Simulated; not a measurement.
F₂Ge (SMILES [F][Ge][F]), singlet, geometry from GFN2-xTB.

The program was given this input:
Input:
```yaml
crystal:
  periodic: [false, false, false]
  atoms:
    - {symbol: Ge, position_ang: [0.01332486, -0.01119836, 0.43892087]}
    - {symbol: F, position_ang: [0.62471047, 1.17087434, -0.77062296]}
    - {symbol: F, position_ang: [-0.67208775, -1.13105795, -0.78998457]}
basis:
  gaussian:
    orbitals: 6-31G
hamiltonian:
  xc: hf
scf: {lower_state_search: off}
magnetization: {spin_polarized: true}
```

Give the total energy at the level HF/6-31G.

-2273.9392 Eh

Give the number of basis functions at the level HF/6-31G.

47
